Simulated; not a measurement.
The same β-hydride elimination along the group B, Al, In.

Computed with an electronic-structure code on PBE0-D4/def2-TZVP structures; ΔE is electronic, products minus reactants. CBS: MP2 limit from def2 TZ/QZ plus the TZ coupled-cluster correction, frozen cores. This one scheme is used for every species. DFT in def2-TZVPP. def2 core potentials past Kr. For In outer-core shells are correlated without core-valence functions, which leaves a few kJ/mol of doubt a bond. One conformer a species, not always the lowest.

```csv
reaction,CCSD(T)/CBS(def2) (kJ/mol)
`CNB(C)Cl` → `CBCl` + `C=N`,?
`C[NH][Al]([CH3])[Cl]` → `[CH3][AlH][Cl]` + `C=N`,221
`C[NH][In]([CH3])[Cl]` → `[CH3][InH][Cl]` + `C=N`,141
```

Q: Fill in the missing values. (Best estimate.)

A: Computed: `CNB(C)Cl` → `CBCl` + `C=N`: +263.4 kJ/mol.

Largest T1 diagnostic: 0.013, for `C[NH][In]([CH3])[Cl]`.

Wall times of runs on species here: PBE0-D4/def2-TZVP vibrational analysis (6 runs), 11 s to 3.3 min each. They ran on 2 to 4 threads of Arm Neoverse V1 or Arm Neoverse V2 (where recorded). Some shared hosts; development build.
